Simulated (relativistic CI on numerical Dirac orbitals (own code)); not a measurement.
**Sensitivity of the levels of Rn LXXIV to α and to the nuclear radius**

Calculated at this level of theory: Dirac-Coulomb-Breit CI, separate exchange-only KLI orbitals for each configuration, derivatives by finite differences, unscaled Slater integrals, QED left out (own radial code, finite nucleus).

CI space (outside the closed core [Ne]): 3s2 3p, 3s2 3d, 3s 3p2, 3p3, 3s 3p 3d, 3p 3d2, 3s 3d2, 3p2 3d. Levels of other configurations are missing.

With x = (α/α₀)² − 1 an excitation energy changes as ω = ω₀ + qx; K = 2q/ω₀ is the relative enhancement. Terms are leading LS components, so labels can repeat. The field-shift factor is F = δν/δ⟨r²⟩ for the transition from the lowest level.

Lowest level 3s2 3p 2P°_1/2.

```csv
Level,ω₀ (cm⁻¹),q (cm⁻¹),F (GHz/fm²)
3s 3p2 4P_1/2,1807161,627300,-23800
3s2 3p 2P°_3/2,6076178,8.091e+06,-2730
3s 3p2 4P_3/2,7567827,8.651e+06,-25900
3s 3p2 2D_5/2,7753643,8.672e+06,-26000
3s 3p2 2D_3/2,7924751,8.546e+06,-19600
3s 3p2 2P_1/2,8058797,8.701e+06,-26400
3s2 3d 2D_3/2,8421260,8.431e+06,-9730
3s 3p 3d 4F°_3/2,9611909,8.855e+06,-29700
3s2 3d 2D_5/2,9613080,9.638e+06,-2880
3p3 2P°_3/2,9778210,9.121e+06,-40900
3s 3p 3d 4F°_5/2,9819485,8.815e+06,-26200
3s 3p 3d 4D°_1/2,10094021,8.885e+06,-26200
3s 3p 3d 4D°_3/2,10200546,9.03e+06,-30900
3s 3p 3d 4P°_5/2,11137863,1.02e+07,-26000
3s 3p 3d 4F°_7/2,11292227,1.023e+07,-26100
3s 3p 3d 2F°_5/2,11391019,1.025e+07,-26200
3s 3p 3d 2P°_3/2,11430778,1.024e+07,-27000
3p2 3d 2D_3/2,11816761,9.437e+06,-49800
3p2 3d 2D_5/2,13301981,1.086e+07,-49700
3s 3p2 4P_5/2,13754308,1.674e+07,-28700
3s 3p2 2S_1/2,14130210,1.678e+07,-28800
3s 3p2 2P_3/2,14202287,1.679e+07,-28900
3p3 2D°_5/2,15663862,1.712e+07,-40900
```

At this charge energies of transitions that change n are usually good to better than 1 %, and those within a shell (Δn = 0) to a few per cent.

(1) Which transition from the lowest level has the largest |K|?

Results:

(1) 3s2 3p 2P°_3/2 at 6076178 cm⁻¹, K = 2.66.
